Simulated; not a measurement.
H, configuration 1s1. Calculated with a radial shooting solver on a logarithmic mesh with Libxc functionals: non-relativistic Kohn-Sham, revPBE, spin-polarised, spherical densities, point nucleus; open shells are filled with parallel spins first.

Normalised radial functions P(r) = r R(r), r in bohr:

```
   r/bohr * 1s up (the largest magnitude, 0.727, reaches the edge; | marks zero)
  0.06822 |         *
  0.07942 |          *
  0.09246 |            *
   0.1076 |              *
   0.1253 |                *
   0.1459 |                  *
   0.1698 |                     *
   0.1977 |                        *
   0.2302 |                           *
   0.2701 |                               *
   0.3144 |                                  *
   0.3661 |                                      *
   0.4261 |                                         *
   0.4961 |                                             *
   0.5775 |                                                *
   0.6724 |                                                   *
   0.7827 |                                                     *
   0.9112 |                                                      *
    1.061 |                                                      *
    1.235 |                                                     *
    1.438 |                                                  *
    1.674 |                                              *
    1.948 |                                        *
    2.268 |                                  *
    2.641 |                            *
    3.074 |                     *
    3.579 |               *
    4.166 |          *
     4.85 |      *
    5.646 |   *
```

1s up: eigenvalue -7.628 eV, 0 radial nodes, <r> = 1.53 bohr, 90 % of the charge inside 2.76 bohr.

Timing: the calculation behind this took 0.07 s of wall time on one thread (processor not recorded).
